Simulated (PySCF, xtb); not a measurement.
B(F)2(OH)(HOMe) (CH5BF2O2), SMILES CO.OB(F)F (of its parts, which are bonded in the computed structure), neutral, multiplicity 1.

GFN2-xTB in xtb at its own geometry gives an orbital gap of 9.22 eV and a dipole moment of 3.57 D.

Geometry optimised at PBE-D3(BJ)/def2-SVP. The structure was generated by enumeration; whether it is a known compound was not checked. The values are those of a single conformer.

Problem. What does PBE/def2-TZVP in PySCF give? (Estimate from the structure and the level; the computed values follow.)

Solution. gap 6.95 eV (levels -7.51 and -0.56 eV), dipole 3.67 D.
